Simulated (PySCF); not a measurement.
## Exercise with solution: chemical shift, span and skew from a shielding tensor

Al2(mu-Br)2(F)4 (Al2Br2F4), SMILES [F][Al]([F])[Br].[F][Al]([F])[Br] (of the two monomers; the molecule is their bridged dimer), neutral, multiplicity 1. Atoms are numbered in the order given.

```xyz
8

Al     0.0000     0.0000    -1.6444
Al     0.0000     0.0000     1.6444
Br     0.0000     1.7874     0.0000
F     -1.4446     0.0000    -2.4494
F      1.4446     0.0000    -2.4494
Br     0.0000    -1.7874     0.0000
F     -1.4446     0.0000     2.4494
F      1.4446     0.0000     2.4494
```

Geometry: B3LYP-D3(BJ)/def2-SVP. The isomer is the one that the SMILES or the coordinates give; other isomers of the formula were not compared.

GIAO shieldings from PBE0/pcSseg-1 run with PySCF, non-relativistic, no solvent. The symmetric part of the tensor of F4 has the principal values 297.8, 298.4, 416.1 ppm. The same nucleus in CFCl3 has σ = 167.2 ppm at this level (PySCF, at its B3LYP-D3(BJ)/def2-TZVP geometry). Without spin–orbit terms, shifts of atoms bonded to Cl or Br come out too high.

**Question.** Work out the isotropic shielding, the ¹⁹F shift against CFCl3, the span and the skew.

**Answer.** 
σ(iso) = (σ11 + σ22 + σ33)/3 = 337.4 ppm. δ = σ(ref) − σ(iso) = 167.2 − (337.4) = -170.2 ppm.
Span Ω = σ33 − σ11 = 118.3 ppm. Skew κ = 3(σ(iso) − σ22)/Ω = 0.99, an axial tensor. Tumbling in solution averages the tensor to δ; in a static solid the shielding alone would spread this spin-1/2 line over Ω.
